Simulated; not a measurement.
Values are calculated unless marked as measured or tabulated.
Cu4+, 25 electrons, occupied as [Ar] 3d7.

Level of theory: non-relativistic Kohn-Sham, SCAN, spin-polarised, spherical densities, point nucleus; open shells are filled with parallel spins first; meta-GGA in the generalised Kohn-Sham scheme (a radial shooting solver on a logarithmic mesh with Libxc functionals).

Energy parts (eV):
| part | energy |
|---|---|
| total | -44519.442 |
| kinetic | 44490.923 |
| electron-nucleus | -104817.340 |
| Hartree | 17584.654 |
| exchange-correlation | -1777.679 |

Orbitals (lengths in bohr, moments of r in powers of bohr; r(90%) holds 90 % of the orbital's charge):
orbital  occ.  eigenvalue (eV)  <1/r>  r(90%)
1s up       1        -8844.907  28.50  0.0942
1s down     1        -8844.893  28.50  0.0942
2s up       1        -1124.804  6.204   0.369
2s down     1        -1121.771  6.216   0.368
2p up       3        -992.7884  6.151   0.340
2p down     3        -990.5728  6.161   0.339
3s up       1        -186.6142  2.002    1.05
3s down     1        -181.5327  1.988    1.06
3p up       3        -144.5399  1.884    1.11
3p down     3        -139.4346  1.868    1.12
3d up       5         -73.7466  1.611    1.31
3d down     2         -68.5997  1.582    1.35

The highest occupied level is 3d down at -68.600 eV. The electron density at the nucleus is 1.663e+04 e/bohr^3. Spin moment in Bohr magnetons: 3. Virial ratio -V/T = 2.00064. The spin density at the nucleus is -0.801 e/bohr^3 (1s -0.032, 2s -2.638, 3s 1.869), a Fermi contact field of -42 T. For comparison, the ionisation energy in NIST's Atomic Spectra Database is 80 eV (semi-empirical). In exact Kohn-Sham theory the highest level is minus the ionisation energy, but local and semilocal functionals leave it too shallow, through self-interaction and a potential that decays too fast; potentials with the right tail come closer. Summed over all electrons, <r^2> = 10.89 bohr^2, which gives a Langevin (diamagnetic) susceptibility term of -8.62 x 10^-6 cm^3/mol.

Run time: the calculation behind this took 0.12 s (wall time) on one thread (processor not recorded).
